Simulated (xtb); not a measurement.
C₆H₁₃ (SMILES C[CH]CC(C)C), doublet, geometry from GFN2-xTB.

The xtb input:
```
$ xtb mol.xyz --gfn 2 --uhf 1 --etemp 1000 --json

# file mol.xyz
19

C      2.41049035    -0.32170320     0.91371510
C      1.57151961    -0.25079038    -0.30065431
C      0.40966998     0.64866289    -0.43689128
C     -0.94297859    -0.10718236    -0.47617380
C     -2.08282331     0.86576106    -0.76064173
C     -1.17964219    -0.84108017     0.83937272
H      2.00808795     0.30595260     1.70571581
H      2.49009629    -1.34802493     1.28583334
H      3.43638330     0.00620230     0.70744873
H      1.79866639    -0.91867284    -1.11540489
H      0.38518179     1.36158618     0.39012731
H      0.48376161     1.21555236    -1.37390764
H     -0.89554694    -0.84346481    -1.28577866
H     -3.03312958     0.33734373    -0.80007415
H     -2.14274236     1.61918421     0.02240389
H     -1.93264884     1.37097698    -1.71238927
H     -1.23336327    -0.13316759     1.66416326
H     -2.11379835    -1.39776809     0.80396475
H     -0.36836326    -1.53770698     1.03553720
```

### Question
Give the partial charges in atom order at the level GFN2-xTB run with xtb.

### Answer
C1 -0.09, C2 -0.07, C3 -0.06, C4 -0.01, C5 -0.11, C6 -0.10, H7 0.04, H8 0.04, H9 0.04, H10 0.02, H11 0.04, H12 0.04, H13 0.03, H14 0.03, H15 0.03, H16 0.03, H17 0.03, H18 0.03, H19 0.04

### Question
Give the dipole moment at the level GFN2-xTB.

### Answer
0.31 D
